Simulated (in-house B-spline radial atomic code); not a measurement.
## PBEsol excitations of Ac3+

Method: PBEsol. Computed with an all-electron radial atomic-structure program (B-spline basis): linear response of the closed shell [Xe] 4f14 5d10 6s2 6p6 with the functional's adiabatic kernel; scalar-relativistic (spin-free one-electron X2C), finite nucleus, no spin-orbit coupling, no double excitations, S, P, D and F terms only; shells from n = 4 respond. Only terms of natural parity with L up to 3 were computed.

Spin-orbit coupling is strong here, so these LS terms don't match observed levels.

Command:
```bash
python run_td.py task.json out
```
Settings (radii: box in bohr, nucleus in fm):
```
Z                        89
electrons                86
configuration            [Xe] 4f14 5d10 6s2 6p6
hamiltonian              x2c
method                   pbesol
box_radius               23.08
rms_radius               5.66974
intervals                71
```

Run time, properties included: 3.9 s on 1 thread of Intel(R) Xeon(R) Platinum 8488C (Sapphire Rapids), with other jobs on the host.

The lowest states, in the order of their Tamm-Dancoff energies; the method's threshold (minus the highest occupied level) is 41.39 eV. Labels give the largest channel, * marks a mixed state, and oscillator strengths are full-response dipole values. Semilocal kernels can invert the small singlet-triplet splittings of Rydberg terms. Energies in eV:

```csv
state,full response,Tamm-Dancoff,oscillator strength
6p → 6d 3P,19.266,19.325,-
6p → 5f 3D,19.353,19.405,-
6p → 6d 3F,19.631,19.685,-
6p → 6d 1F,?,?,-
6p → 7s 3P,20.988,20.994,-
6p → 7s 1P,21.272,21.293,0.327
6p → 5f 1D,22.461,22.665,-
6p → 6d 1P,24.085,24.667,5.77
6p → 7p 3S,25.876,25.890,-
6p → 7p 3D,26.190,26.196,-
6p → 7p 1D,26.402,26.418,-
6p → 7p 1S,27.519,27.622,-
6p → 8s 3P,?,?,-
6p → 8s 1P,31.76,31.76,0.168
6p → 7d 3P,31.88,31.88,-
6p → 7d 3F,31.90,31.91,-
6p → 7d 1F,32.09,32.09,-
6p → 7d 1P,32.66,32.80,0.647
6p → 6f 3D,32.82,32.83,-
6p → 6f 1D,32.94,32.94,-
6p → 8p 3S,33.47,33.47,-
6p → 8p 3D,33.57,33.57,-
```

Q: Where does 6p → 6d 1F lie?

A: At 20.768 eV in full response, 20.789 eV in Tamm-Dancoff.

Q: Where does 6p → 8s 3P lie?

A: At 31.60 eV in full response, 31.61 eV in Tamm-Dancoff.

Q: How large is the singlet-triplet splitting of 6p → 6d (F terms) in Tamm-Dancoff?

A: 1.1 eV, from the unrounded values.

Q: What polarisabilities and dispersion coefficient does the method give?

A: Dipole 9.958 bohr³, quadrupole 41.94 bohr⁵, C6 78.99 hartree·bohr⁶ for two such species.
